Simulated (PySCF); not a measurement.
CH₆O₂Si₂, SMILES [SiH3]C([SiH2]O)=O. Atoms are numbered in the order given.

```xyz
11

O     -1.5642    -0.0879     0.0000
C     -0.3676    -0.3507     0.0000
Si     0.2430    -2.1945     0.0000
Si     0.7740     1.2340     0.0000
O     -0.3530     2.4530     0.0000
H      1.0925    -2.3936     1.2110
H     -0.9143    -3.1282     0.0000
H      1.0925    -2.3936    -1.2110
H      1.6390     1.2436     1.2130
H      1.6390     1.2436    -1.2130
H     -1.2437     2.0571     0.0000
```
Charge 0, spin multiplicity 1.

Geometry: B3LYP-D3(BJ)/def2-SVP. A frequency run showed that this geometry is not a minimum. This is a generated structure with no PubChem entry under its InChIKey; it may be hypothetical. Other conformers were not sampled.

These are HF/def2-TZVP run with PySCF values and carry that method's errors.

ESP charges are fitted to the potential on shells at 1.4 to 2.0 van der Waals radii. Atomic charges (e):

```tsv
atom	ESP fit	IAO	meta-Löwdin	Löwdin	Mulliken
O1	-0.44	-0.46	-0.46	0.04	-0.43
C2	0.19	-0.12	-0.03	-0.47	0.02
Si3	0.31	0.76	0.60	0.36	0.30
Si4	0.75	1.15	0.99	0.29	0.60
O5	-0.68	-0.86	-0.81	-0.18	-0.66
H6	-0.09	-0.16	-0.13	-0.05	-0.03
H7	-0.05	-0.15	-0.11	-0.04	-0.02
H8	-0.09	-0.16	-0.13	-0.05	-0.03
H9	-0.15	-0.19	-0.15	-0.05	-0.05
H10	-0.15	-0.19	-0.15	-0.05	-0.05
H11	0.40	0.38	0.37	0.20	0.38
```

Computed Mayer and Wiberg (Löwdin basis) orders of the bonds:
```
bond     Mayer  Wiberg
-------  -----  ------
O1–C2     1.80    2.65
C2–Si3    0.89    1.08
C2–Si4    0.90    1.00
Si4–O5    1.11    1.63
Si3–H6    0.97    0.95
Si3–H7    0.98    0.96
Si3–H8    0.97    0.95
Si4–H9    0.96    0.94
Si4–H10   0.96    0.94
O5–H11    0.83    0.98
```
